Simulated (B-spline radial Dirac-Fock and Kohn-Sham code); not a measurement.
## Auger decay of the M3 hole in At²⁺

System: astatine as At²⁺ in the configuration [Xe] 4f14 5d10 6s2 6p3.

Input file task.json (cfg lists n, l and occupation; rrms is the nuclear radius in fm):

```json
{"items": [{
  "Z": 85,
  "q": 2,
  "cfg": [[1, 0, 2], [2, 0, 2], [2, 1, 6], [3, 0, 2], [3, 1, 6], [3, 2, 10], [4, 0, 2], [4, 1, 6], [4, 2, 10], [4, 3, 14], [5, 0, 2], [5, 1, 6], [5, 2, 10], [6, 0, 2], [6, 1, 3]],
  "A": 210,
  "rrms": 5.5391,
  "do": ["binding", "quiet", "decay"],
  "holes": ["K", "L1", "L2", "L3", "M1", "M2", "M3", "M4", "M5", "N1", "N2", "N3", "N4", "N5", "N6", "N7"]
}]}
```

Run with: `python xray_run.py task.json out`

Calculated with a radial atomic solver, using one-electron (LDA, Dirac) transition rates at Dirac-Fock energies. Kinetic energies are configuration averages from the vacuum level; the two-hole energies are estimated from single-hole states.

```csv
transition,kinetic energy (eV),width (meV),share (%)
M3-M5N4,32.41,720,6.5
M3-M5N5,61.81,947,8.6
M3-M4N6,240.2,214,1.9
M3-M4N7,245.2,309,2.8
M3-M4O3,345.6,114,1.0
M3-M5N6,359.5,2520,22.7
M3-M5N7,367.5,3060,27.6
M3-M5O1,382.5,248,2.2
M3-M5O2,–,247,2.2
M3-M5O3,466.7,288,2.6
M3-M5O4,545.9,82.9,0.7
M3-M5O5,550.4,121,1.1
M3-N1N3,1553.4,74.1,0.7
M3-N2N3,1689.7,92.8,0.8
M3-N3N3,1837.1,120,1.1
M3-N3N4,2064.4,179,1.6
M3-N3N5,2094.6,233,2.1
M3-N2N7,2247.4,57.5,0.5
M3-N3N6,2389.6,167,1.5
M3-N3N7,2396.8,191,1.7
M3-N4N7,2622.8,52.0,0.5
M3-N5N6,2644.3,42.6,0.4
M3-N6N7,2948.3,188,1.7
M3-N7N7,2955.4,74.5,0.7
```

A dash stands for an energy that rests on an unreliable hole state.

Coster-Kronig rates are the weakest part of this model and often come out 1.5 to 2.5 times too large. The listed channels hold 93 % of the non-radiative rate. Summed by principal shells, of 11.1 eV in all: MMN 70.1 %, MNN 14.9 %, MMO 11.0 %, MNO 2.8 %, MMP 0.9 %.
